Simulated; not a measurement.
Stepwise reaction of `[CH3][Al]([I])[I]` with hydrogen chloride, as a gas-phase model of exchange steps in deposition or etching. ΔE in kJ/mol.

Calculated with an electronic-structure code (gas phase, PBE0-D4/def2-TZVP geometries, no zero-point term in ΔE). CCSD(T)/CBS is the MP2 limit (def2-TZVPP, def2-QZVPP) plus CCSD(T) − MP2 in def2-TZVPP, frozen cores. This one scheme is used for every species. DFT in def2-TZVPP. B3LYP here is the variant with VWN-RPA as its local correlation; programs differ in this. Elements past krypton have def2 core potentials. For I outer-core shells are correlated without core-valence functions, which leaves a few kJ/mol of doubt a bond.

```tsv
step	reaction	PBE-D4	B3LYP-D4	ωB97M-V	CCSD(T)/CBS
1	`[CH3][Al]([I])[I]` + HCl → `[CH3][Al]([Cl])[I]` + HI	-6.9	-12.0	-11.8	-5.1
2	`[CH3][Al]([Cl])[I]` + HCl → `[CH3][Al]([Cl])[Cl]` + HI	-8.6	-13.8	-13.1	-7.1
```

(1) By hand: ΔE of the 2 steps together at CCSD(T)/CBS.

Results:

(1) (-5.1) + (-7.1) = -12.2 kJ/mol, or -6.1 kJ/mol a step.

In ΔE the steps differ by no more than 2.0 kJ/mol. All are downhill at CCSD(T)/CBS. PBE-D4 differs from CCSD(T)/CBS by -1.8 to -1.5 kJ/mol a step. Isolated molecules leave out the surface, adducts and barriers. Largest T1 diagnostic: 0.008.

Wall-clock times of runs on species here (2 to 7 atoms): PBE-D4/def2-TZVPP single point (5 runs), 0.25 to 3.1 s each; PBE0-D4/def2-TZVP vibrational analysis (5 runs), 1.5 s to 2.1 min each. They ran on 2 to 4 threads of Arm Neoverse V2 (where recorded). Some hosts were shared, so the times are rough. The program was a development build.
